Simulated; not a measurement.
Coulomb parameter of the 6d shell of the hassium ion Hs3+ in the model configuration [Rn] 5f14 6d4 7s1, as a second difference U = [E(n + 0.5) + E(n - 0.5) - 2 E(n)] / (0.5)^2 with all orbitals relaxed. "Bare": the charge of the atom changes with n. "Screened": the 7s shell takes up the change at fixed total charge, which measures U(6d,6d) + U(7s,7s) - 2 U(6d,7s). All-electron calculation, Dirac Kohn-Sham, BLYP, spin-unpolarised, spherical densities, finite nucleus; open shells are shared between the two j in proportion to 2j + 1; Fermi nuclear charge, rms radius 5.97 fm (estimated from 0.836 A^(1/3) + 0.57 fm). Program: a radial shooting solver on a logarithmic mesh with Libxc functionals.

case	configuration	E - E(n) (eV)
start	[Rn] 5f14 6d4 7s1	0.000
bare +0.5	[Rn] 5f14 6d4.5 7s1	-15.528
bare -0.5	[Rn] 5f14 6d3.5 7s1	18.379
screened +0.5	[Rn] 5f14 6d4.5 7s0.5	-0.196
screened -0.5	[Rn] 5f14 6d3.5 7s1.5	0.327

U(bare) = 11.404 eV, U(screened by 7s) = 0.524 eV.

Run times: 5 timed runs behind this took 0.21 to 0.22 s of wall time each (median 0.22 s), on one thread (processor not recorded).
